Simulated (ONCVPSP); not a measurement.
# Pseudopotential generation for Es: ONCV, PBE, scalar-relativistic.

ONCVPSP 4.0.1 was run on this input:

```
# ATOM AND REFERENCE CONFIGURATION
# atsym  z   nc   nv     iexc    psfile
  Es 99.00   13    4        4      upf
#
#   n    l    f
    1    0    2.00
    2    0    2.00
    2    1    6.00
    3    0    2.00
    3    1    6.00
    3    2   10.00
    4    0    2.00
    4    1    6.00
    4    2   10.00
    4    3   14.00
    5    0    2.00
    5    1    6.00
    5    2   10.00
    5    3   11.00
    6    0    2.00
    6    1    6.00
    7    0    2.00
#
# PSEUDOPOTENTIAL AND OPTIMIZATION
# lmax
    3
#
#   l,   rc,      ep,       ncon, nbas, qcut
    0    1.90    0.00    4    8    6.00
    1    2.65    0.00    5    8    4.60
    2    2.60    0.32    4    8    3.50
    3    1.65    0.00    4    8    9.10
#
# LOCAL POTENTIAL
# lloc, lpopt,  rc(5),   dvloc0
    3    5    1.65    0.00
#
# VANDERBILT-KLEINMAN-BYLANDER PROJECTORs
# l, nproj, debl
    0    2    0.50
    1    2    1.40
    2    2    1.00
    3    0    1.90
#
# MODEL CORE CHARGE
# icmod, fcfact, rcfact
    1    0.40    0.00
#
# LOG DERIVATIVE ANALYSIS
# epsh1, epsh2, depsh
   -4.00    5.00    0.02
#
# OUTPUT GRID
# rlmax, drl
    6.00    0.01
#
# TEST CONFIGURATIONS
# ncnf
    4
# nvcnf
#   n    l    f
    4
    5    3   11.00
    6    0    2.00
    6    1    6.00
    7    0    1.00
#
    4
    5    3   11.00
    6    0    2.00
    6    1    6.00
    7    0    0.00
#
    4
    5    3   10.00
    6    0    2.00
    6    1    6.00
    7    0    0.00
#
    5
    5    3   11.00
    6    0    2.00
    6    1    6.00
    7    0    0.00
    7    1    2.00
#
```

Command:

```bash
oncvpsp.x < Es.dat > Es.out
```

Resulting log (shortened: citation, most of the input echo, consistency checks and plot data are left out):

```
ONCVPSP  (Optimized Norm-Conservinng Vanderbilt PSeudopotential)
scalar-relativistic version 4.0.1

#   n    l    f        energy (Ha)
    1    0    2.00    -5.1219736E+03
    2    0    2.00    -9.8559135E+02
    2    1    6.00    -7.9381613E+02
    3    0    2.00    -2.5450536E+02
    3    1    6.00    -2.0223423E+02
    3    2   10.00    -1.6236223E+02
    4    0    2.00    -6.7505962E+01
    4    1    6.00    -5.0510092E+01
    4    2   10.00    -3.5322650E+01
    4    3   14.00    -1.9865053E+01
    5    0    2.00    -1.5421928E+01
    5    1    6.00    -9.9998670E+00
    5    2   10.00    -4.8314871E+00
    5    3   11.00    -1.6644394E-01
    6    0    2.00    -2.1375039E+00
    6    1    6.00    -9.0136860E-01
    7    0    2.00    -1.4731087E-01

Reference configufation results
  iterations    36
  all-electron total energy (Ha)   -3.38310237D+04

Begin loop to  construct optimized pseudo wave functions
and semi-local pseudopoentials for all angular momenta

Calculating optimized projector #   1

 for l=   0

    Fraction of norm inside rc  0.926875
    Optimizing pswf for qcut=   6.01 a_B^-1,  ecut=  18.04 Ha
    Residual kinetic energy error=  2.54D-05 Ha

    Energy error per electron        Cutoff
         Ha          eV             Ha
         0.01000     0.27211       11.10
         0.00100     0.02721       14.14
         0.00010     0.00272       16.62
         0.00001     0.00027       31.08

Calculating optimized projector #   2

 for l=   0

    Fraction of norm inside rc  0.043314
    Optimizing pswf for qcut=   6.01 a_B^-1,  ecut=  18.04 Ha
    Residual kinetic energy error=  1.28D-05 Ha

    Energy error per electron        Cutoff
         Ha          eV             Ha
         0.01000     0.27211        8.39
         0.00100     0.02721       12.77
         0.00010     0.00272       15.76
         0.00001     0.00027       19.18

   Wellstate for l =  1  n =  8
     eigenvalue =   0.4986
     asymptotic potential =   0.9986
     half-point radius =  7.2181

Calculating optimized projector #   1

 for l=   1

    Fraction of norm inside rc  0.946316
    Optimizing pswf for qcut=   4.61 a_B^-1,  ecut=  10.61 Ha
    Residual kinetic energy error=  2.45D-05 Ha

    Energy error per electron        Cutoff
         Ha          eV             Ha
         0.01000     0.27211        4.78
         0.00100     0.02721        6.21
         0.00010     0.00272        7.47
         0.00001     0.00027       22.41

Calculating optimized projector #   2

 for l=   1

    Fraction of norm inside rc  0.101869
    Optimizing pswf for qcut=   4.61 a_B^-1,  ecut=  10.61 Ha
    Residual kinetic energy error=  4.78D-05 Ha

    Energy error per electron        Cutoff
         Ha          eV             Ha
         0.01000     0.27211        3.96
         0.00100     0.02721        5.43
         0.00010     0.00272        8.46
         0.00001     0.00027       20.97

WARNING wellstate: moderately localized bound state found for n= 6 l=  2
WARNING scattering state with energy  0.05000000
WARNING will be used for the first projector

   Wellstate for l =  2  n =  6
     eigenvalue =   0.0500
     asymptotic potential =   0.5500
     half-point radius =  4.1824

   Wellstate for l =  2  n =  8
     eigenvalue =   1.0500
     asymptotic potential =   1.5500
     half-point radius =  6.2306

Calculating optimized projector #   1

 for l=   2

    Fraction of norm inside rc  0.571727
    Optimizing pswf for qcut=   3.50 a_B^-1,  ecut=   6.13 Ha
    Residual kinetic energy error=  9.18D-04 Ha

    Energy error per electron        Cutoff
         Ha          eV             Ha
         0.01000     0.27211        4.50
         0.00100     0.02721        6.07
         0.00010     0.00272       16.38
         0.00001     0.00027       32.63

Calculating optimized projector #   2

 for l=   2

    Fraction of norm inside rc  0.129321
    Optimizing pswf for qcut=   3.50 a_B^-1,  ecut=   6.13 Ha
    Residual kinetic energy error=  1.66D-03 Ha

    Energy error per electron        Cutoff
         Ha          eV             Ha
         0.01000     0.27211        4.78
         0.00100     0.02721        6.52
         0.00010     0.00272       10.84
         0.00001     0.00027       24.00

Calculating optimized projector #   1

 for l=   3

    Fraction of norm inside rc  0.844539
    Optimizing pswf for qcut=   9.11 a_B^-1,  ecut=  41.50 Ha
    Residual kinetic energy error=  2.59D-04 Ha

    Energy error per electron        Cutoff
         Ha          eV             Ha
         0.01000     0.27211       33.77
         0.00100     0.02721       38.61
         0.00010     0.00272       65.61
         0.00001     0.00027      104.45

Construct Vanderbilt / Kleinmman-Bylander projectors

B matrix Hermiticity error, ll=   0
   1   2    2.2309E-04

  Orthonormal projector coefficients  1.1743E+01 -6.2761E+00

B matrix Hermiticity error, ll=   1
   1   2   -1.1944E-04

  Orthonormal projector coefficients  1.0929E+01  2.7637E+00

B matrix Hermiticity error, ll=   2
   1   2   -6.4923E-05

  Orthonormal projector coefficients  8.9319E+00  1.3572E+00

Model core correction analysis
  based on d2Exc/dn_idn_j

d2excae - all-electron derivatives

   -1.507667D-02   -1.446537D-02   -1.052933D-02   -1.073254D-03
   -1.445590D-02   -2.152454D-02   -1.668723D-02   -1.027646D-03
   -1.051589D-02   -1.670838D-02   -1.918685D-02   -1.788809D-03
   -1.253886D-03   -1.165844D-03   -2.396011D-03   -1.551174D-03

d2excps - pseudofunction derivatives with no core correction

   -2.496329D-02   -2.170259D-02   -1.493935D-02   -1.537847D-03
   -2.169326D-02   -2.270896D-02   -1.750410D-02   -1.142955D-03
   -1.492598D-02   -1.752530D-02   -1.840337D-02   -1.930130D-03
   -1.719074D-03   -1.281490D-03   -2.539166D-03   -1.578587D-03

rms 2nd derivative error    3.915120E-03

Polynomial model core charge

d2excps - pseudofunction derivatives with core correction

   -1.743994D-02   -1.634451D-02   -1.242217D-02   -1.138814D-03
   -1.633513D-02   -1.830331D-02   -1.534562D-02   -8.386508D-04
   -1.240878D-02   -1.536677D-02   -1.726722D-02   -1.795137D-03
   -1.319469D-03   -9.767934D-04   -2.402304D-03   -1.546795D-03

rms 2nd derivative error    1.532052E-03

Pseudoatom total energy -142.806799

Diagnostic tests using Vanderbilt-Kleinman-Bylander pseudopotentials
  1 or more projectors used as specified by nproj input data

   l    rcore       rmatch      e in        delta e   norm test  slope test

   0   1.9107304   1.9687443  -2.1375039  -0.0000015   1.0002265   1.0002215
   0   1.9107304   1.9687443  -0.1473109   0.0000023   1.0000342   1.0000305

   1   2.6551457   2.7357617  -0.9013686  -0.0000000   1.0000883   1.0000869
   1   2.6551457   2.7357617   0.4986314   0.0000055   1.0001891   1.0001891

   2   2.6079209   2.6871030   0.0500000   0.0000012   1.0000667   1.0000667
   2   2.6079209   2.6871030   1.0500000   0.0000043   1.0001940   1.0001940

   3   1.6551901   1.7054452  -0.1664439  -0.0000003   0.9999999   1.0000026

 Testing for bound ghosts
   n   l    E NL Schr. Eq   E Basis Diag.   E Cutoff

       0                       -9.108228     72.39  WARNING - GHOST(-)
   1   0       -2.137505       -2.137378     72.39
   2   0       -0.147309       -0.092176     72.39

   2   1       -0.901369       -0.900385     43.21

   3   2       -0.022998       -0.011007     50.57

 Testing for highly-localized positive-energy ghosts
       l    <radius>/rc     E Basis Diag.   E Cutoff

       1        0.328064        2.117072     43.21  WARNING - GHOST(+)

Test configuration 0

   n   l     f        eae           eps        diff
   1   0  2.0000-5121.97361717
   2   0  2.0000 -985.59135241
   2   1  6.0000 -793.81612780
   3   0  2.0000 -254.50536421
   3   1  6.0000 -202.23423365
   3   2 10.0000 -162.36223196
   4   0  2.0000  -67.50596161
   4   1  6.0000  -50.51009204
   4   2 10.0000  -35.32264959
   4   3 14.0000  -19.86505281
   5   0  2.0000  -15.42192796
   5   1  6.0000   -9.99986697
   5   2 10.0000   -4.83148706
   5   3 11.0000   -0.16644394   -0.16644423   -2.86D-07
   6   0  2.0000   -2.13750386   -2.13750533   -1.47D-06
   6   1  6.0000   -0.90136860   -0.90136862   -1.96D-08
   7   0  2.0000   -0.14731087   -0.14730852    2.34D-06

    Total energies and differences
      AE_ref= -3.38310237D+04  AE_tst= -3.38310237D+04  dif=  0.00D+00
      PS_ref= -1.42806799D+02  PS_tst= -1.42806799D+02  dif= -1.11D-12
      PSP excitation error=  1.11D-12

Test configuration 1

   n   l     f        eae           eps        diff
   1   0  2.0000-5122.22116131
   2   0  2.0000 -985.83797903
   2   1  6.0000 -794.06276565
   3   0  2.0000 -254.75119408
   3   1  6.0000 -202.48005763
   3   2 10.0000 -162.60807591
   4   0  2.0000  -67.75191116
   4   1  6.0000  -50.75606012
   4   2 10.0000  -35.56860915
   4   3 14.0000  -20.11092834
   5   0  2.0000  -15.66798689
   5   1  6.0000  -10.24613026
   5   2 10.0000   -5.07811278
   5   3 11.0000   -0.41365368   -0.41384213   -1.88D-04
   6   0  2.0000   -2.38642597   -2.38626471    1.61D-04
   6   1  6.0000   -1.14971590   -1.14941775    2.98D-04
   7   0  1.0000   -0.34764370   -0.34762664    1.71D-05

    Total energies and differences
      AE_ref= -3.38310237D+04  AE_tst= -3.38307789D+04  dif=  2.45D-01
      PS_ref= -1.42806799D+02  PS_tst= -1.42561727D+02  dif=  2.45D-01
      PSP excitation error= -1.79D-04

Test configuration 2

   n   l     f        eae           eps        diff
   1   0  2.0000-5122.50818889
   2   0  2.0000 -986.12352127
   2   1  6.0000 -794.34831960
   3   0  2.0000 -255.03548598
   3   1  6.0000 -202.76433851
   3   2 10.0000 -162.89238817
   4   0  2.0000  -68.03637061
   4   1  6.0000  -51.04054202
   4   2 10.0000  -35.85307439
   4   3 14.0000  -20.39526464
   5   0  2.0000  -15.95254593
   5   1  6.0000  -10.53096650
   5   2 10.0000   -5.36342455
   5   3 11.0000   -0.69914656   -0.69966157   -5.15D-04
   6   0  2.0000   -2.67433431   -2.67401120    3.23D-04
   6   1  6.0000   -1.43517667   -1.43446430    7.12D-04

    Total energies and differences
      AE_ref= -3.38310237D+04  AE_tst= -3.38303202D+04  dif=  7.04D-01
      PS_ref= -1.42806799D+02  PS_tst= -1.42102819D+02  dif=  7.04D-01
      PSP excitation error= -4.79D-04

Test configuration 3

   n   l     f        eae           eps        diff
   1   0  2.0000-5123.08986087
   2   0  2.0000 -986.71412263
   2   1  6.0000 -794.93854623
   3   0  2.0000 -255.63530419
   3   1  6.0000 -203.36417527
   3   2 10.0000 -163.49198236
   4   0  2.0000  -68.63464981
   4   1  6.0000  -51.63843888
   4   2 10.0000  -36.45097380
   4   3 14.0000  -20.99417731
   5   0  2.0000  -16.54781622
   5   1  6.0000  -11.12250480
   5   2 10.0000   -5.94749889
   5   3 10.0000   -1.24461561   -1.24256164    2.05D-03
   6   0  2.0000   -3.20305734   -3.20732649   -4.27D-03
   6   1  6.0000   -1.92028736   -1.92484612   -4.56D-03

    Total energies and differences
      AE_ref= -3.38310237D+04  AE_tst= -3.38293520D+04  dif=  1.67D+00
      PS_ref= -1.42806799D+02  PS_tst= -1.41136706D+02  dif=  1.67D+00
      PSP excitation error=  1.68D-03

Test configuration 4

   n   l     f        eae           eps        diff
   1   0  2.0000-5122.10340943
   2   0  2.0000 -985.71992367
   2   1  6.0000 -793.94467190
   3   0  2.0000 -254.63296436
   3   1  6.0000 -202.36182304
   3   2 10.0000 -162.48985031
   4   0  2.0000  -67.63385162
   4   1  6.0000  -50.63801197
   4   2 10.0000  -35.45056028
   4   3 14.0000  -19.99284543
   5   0  2.0000  -15.55011423
   5   1  6.0000  -10.12834699
   5   2 10.0000   -4.96049139
   5   3 11.0000   -0.29633714   -0.29646945   -1.32D-04
   6   0  2.0000   -2.27043326   -2.27011195    3.21D-04
   6   1  6.0000   -1.03266753   -1.03207036    5.97D-04
   7   1  2.0000   -0.08366400   -0.08365829    5.71D-06

    Total energies and differences
      AE_ref= -3.38310237D+04  AE_tst= -3.38307681D+04  dif=  2.56D-01
      PS_ref= -1.42806799D+02  PS_tst= -1.42550961D+02  dif=  2.56D-01
      PSP excitation error= -2.27D-04
```

Note: ghosts flagged at negative energy: s at -247.8 eV; GHOST(+) flagged for p at 57.6 eV. A true bound ghost makes a file unfit for plane-wave use.

The run took about 4.7 s on one core of a shared server CPU.
